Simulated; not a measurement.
C₂H₁₀InN⁺, that is In(NHMe2)H3 with one electron fewer. Total charge 1; doublet. Geometry PBE-D4/def2-SVP, that of the neutral singlet; atoms count from 1.

Cartesian coordinates in Å:
```
In 0.919 0.864 -1.662
N -0.215 0.249 0.381
C 0.689 -0.465 1.292
C -1.451 -0.492 0.092
H -0.460 1.159 0.795
H 1.577 0.162 1.501
H 1.037 -1.396 0.802
H 0.197 -0.736 2.254
H -2.009 -0.764 1.017
H -2.105 0.115 -0.563
H -1.196 -1.424 -0.450
H 2.236 1.740 -0.897
H -0.417 1.771 -2.357
H 1.197 -0.783 -2.204
```

In the def2 sets In takes a core potential; there is no spin–orbit coupling.

(1) Estimate the Mulliken populations from the PBE0/def2-TZVP orbitals of the program.

(2) Where does the spin sit?

(3) And the Mayer bond orders between bonded heavy atoms (over 0.3)?

## Answers

(1) 
```tsv
atom	charge (e)	spin (α − β)
In1	0.40	0.16
N2	-0.34	-0.01
C3	-0.33	0.00
C4	-0.32	0.00
H5	0.27	0.00
H6	0.17	0.00
H7	0.17	0.00
H8	0.18	0.00
H9	0.18	0.00
H10	0.16	0.00
H11	0.18	0.00
H12	0.05	0.16
H13	0.19	0.58
H14	0.03	0.10
```
Mulliken values and Mayer orders depend strongly on the basis.

(2) Summed by element: In 0.16, N -0.01, C 0.00, H 0.84, of 1 unpaired in all. Largest on single atoms: H13 0.58, In1 0.16, H12 0.16.

(3) In1–N2 0.46 (2.42 Å); N2–C3 0.94 (1.47 Å); N2–C4 0.93 (1.47 Å).
